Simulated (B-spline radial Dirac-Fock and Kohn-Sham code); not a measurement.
# The free nobelium atom: differential elastic cross section for positrons at 124 keV

The computed values come from a radial finite-basis atomic code: relativistic (Dirac) partial waves in the static field of the Dirac-Fock atom, without polarisation or absorption potentials.

Input file task.json (cfg lists n, l and occupation; rrms is the nuclear radius in fm):

```json
{"items": [{
  "Z": 102,
  "q": 0,
  "cfg": [[1, 0, 2], [2, 0, 2], [2, 1, 6], [3, 0, 2], [3, 1, 6], [3, 2, 10], [4, 0, 2], [4, 1, 6], [4, 2, 10], [4, 3, 14], [5, 0, 2], [5, 1, 6], [5, 2, 10], [5, 3, 14], [6, 0, 2], [6, 1, 6], [7, 0, 2]],
  "A": 259,
  "rrms": 5.8989,
  "do": "elastic",
  "energies": [[124000.0, 1]],
  "theta": [0, 0.5, 1, 2, 4, 8, 12, 16, 24, 32, 45, 60, 75, 90, 105, 120, 135, 150, 165, 180]
}]}
```

Run with: `python xray2_run.py task.json out`

```csv
θ (°),dσ/dΩ (Å²/sr),Sherman function
0,305,0.000
0.5,135,0.000
1,52.2,0.000
2,11.8,0.000
4,1.50,0.000
8,0.158,0.001
12,0.0401,0.001
16,0.0148,0.002
24,0.00338,0.004
32,0.00118,0.006
45,0.000334,0.010
60,0.000115,0.015
75,5.21e-05,0.019
90,2.82e-05,0.022
105,1.75e-05,0.023
120,1.22e-05,0.021
135,9.27e-06,0.018
150,7.69e-06,0.013
165,6.88e-06,0.007
180,6.64e-06,0.000
```

The total elastic cross section is 0.256 Å², the first transport cross section 0.00102 Å² and the second, weighted with (3/2) sin²θ, 0.00254 Å². The mean deflection is ⟨1 − cos θ⟩ = 0.00398, and 0.034 % of the collisions scatter beyond 90°.
